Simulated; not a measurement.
Reaction (hydrogenolysis of a C–Ge bond): `F[CH]([GeH3])Br` + H₂ → `FCBr` + GeH₄

Gas-phase electronic energies from the program, PBE0-D4/def2-TZVP geometries. CBS: MP2 limit from def2 TZ/QZ plus the TZ coupled-cluster correction, frozen cores. This one scheme is used for every species. Functionals use def2-TZVPP. B3LYP here is the variant with VWN-RPA as its local correlation; programs differ in this. For Br, Ge outer-core shells are correlated without core-valence functions, which leaves a few kJ/mol of doubt a bond. Scalar relativity is left out up to krypton.

`F[CH]([GeH3])Br`:

Cartesian coordinates in Å:
```
F 1.068 -0.582 1.530
C -0.084 -0.122 0.964
Ge 0.184 0.284 -0.960
Br -1.479 -1.467 1.163
H -0.434 0.731 1.546
H 0.549 -1.023 -1.668
H 1.322 1.310 -1.074
H -1.125 0.869 -1.501
```

H₂:

```xyz
2

H    -0.162    0.291    0.169
H     0.162   -0.291   -0.169
```

`FCBr`:

Cartesian coordinates in Å:
```
F 0.710 -1.175 0.090
C 0.031 -0.035 -0.165
Br -0.567 0.788 1.481
H 0.686 0.681 -0.657
H -0.860 -0.260 -0.748
```

GeH₄:

Cartesian coordinates in Å:
```
Ge 0.000 0.000 0.000
H -0.099 1.054 1.110
H 1.309 0.196 -0.776
H -1.189 0.152 -0.957
H -0.020 -1.402 0.623
```

Is it downhill or uphill in electronic energy at CCSD(T)/CBS, and by how much? (An estimate is asked.)

The program gave: Downhill: ΔE = -44.8 kJ/mol.

What do these levels give: PBE0-D4, PBE0, B3LYP, SCS-MP2/def2-TZVPP, CCSD(T)/def2-TZVPP, MP2/CBS(def2)? (Best estimate.)

Computed: PBE0-D4 -52.0, PBE0 -57.5, B3LYP -60.9, SCS-MP2/def2-TZVPP -48.8, CCSD(T)/def2-TZVPP -48.8, MP2/CBS(def2) -38.4 kJ/mol.

Largest T1 diagnostic among the species: 0.012.

The D4 term adds +10.4 kJ/mol with B3LYP and +5.6 kJ/mol with PBE0; it sums over pairs of atoms, weighted by their polarisabilities, and B3LYP, whose exchange is more repulsive, gets the larger term. From PBE to PBE0 (25 % exact exchange), in def2-TZVPP and without D4, ΔE moves by −6.1 kJ/mol. In def2-TZVPP, CCSD(T) changes the Hartree–Fock value by +30.8 kJ/mol (the triples alone add +5.8 kJ/mol) and MP2 changes it by +37.1 kJ/mol.

Wall-clock times of runs on species here (2 to 8 atoms): PBE0-D4/def2-TZVPP single point (4 runs), 0.05 to 3.2 s each on 2 to 4 threads; CCSD(T)/def2-TZVPP single point (4 runs), 0.1 s to 2.8 min each on 2 to 4 threads; PBE0-D4/def2-TZVP relaxation (4 runs), 0.15 to 28 s each on 2 to 4 threads; PBE0-D4/def2-TZVP vibrational analysis (3 runs), 0.15 to 17 s each on 2 threads. The processor was Arm Neoverse V2 (where recorded). Some hosts were shared, and the program was a development build.
